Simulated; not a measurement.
```yaml
crystal:
  periodic: [false, false, false]
  atoms:
    - {symbol: Li, position_ang: [-1.955582, 1.958693, 3.747479]}
    - {symbol: H, position_ang: [-3.334394, 3.647359, 0.743631]}
    - {symbol: Li, position_ang: [-2.450223, 2.849732, -2.767890]}
    - {symbol: H, position_ang: [-0.362260, 0.685934, -4.935948]}
    - {symbol: Li, position_ang: [1.970998, -1.944979, -3.746500]}
    - {symbol: H, position_ang: [3.338563, -3.644039, -0.743403]}
    - {symbol: Li, position_ang: [2.433208, -2.864170, 2.766479]}
    - {symbol: H, position_ang: [0.359646, -0.688508, 4.936130]}
basis:
  gaussian: {orbitals: def2-SVP}
magnetization: {spin_polarized: true, initial_magnetization: 2}
hamiltonian: {xc: {name: wB97X-V}}
scf: {omitted_lower_state_checks: [starts]}
```

```sh
$ dft run in.yaml --threads 4 --pin off --events-out ev --progress --plain --max-ram 3916MiB
```

Shortened log:

```
Functional definition: wB97X-V
724 factors; integrals over basis functions are off by at most 2.9e-4 eV
284 factors; integrals over basis functions are off by at most 1.1e-4 eV
mean field evaluation 1: about -865.2474 eV, gradient 9.6e0 eV
mean field evaluation 2: about -867.0057 eV, gradient 2.3e0 eV
mean field evaluation 4: about -867.3451 eV, gradient 6.4e-1 eV
mean field evaluation 8: about -867.3923 eV, gradient 5.0e-2 eV
mean field evaluation 16: about -867.3928 eV, gradient 3.9e-2 eV
mean field evaluation 32: about -868.3125 eV, gradient 2.2e-5 eV
mean field -868.31249309 eV, -31.9098955577 hartree, gradient 4.2e-6 eV, S^2 2.078997; 0 other end points of the search recorded, 0 dependent functions left out
reference -868.31248968 eV, -31.9098954322 hartree; 9, 7 occupied and 47, 49 virtual orbitals, 724 factors
Total energy: -868.31248968 eV, -31.9098954322 hartree
Checks for a lower state left out: starts
```

In this input the geometry is stretched to more than twice its size. Self-consistency was reached. The result belongs to that input, not to the species as meant.

Cost: the calculation behind this (8 atoms in its input) needed 9 s of wall time on 4 threads of Arm Neoverse V2. The host was shared, and the program was a development build.
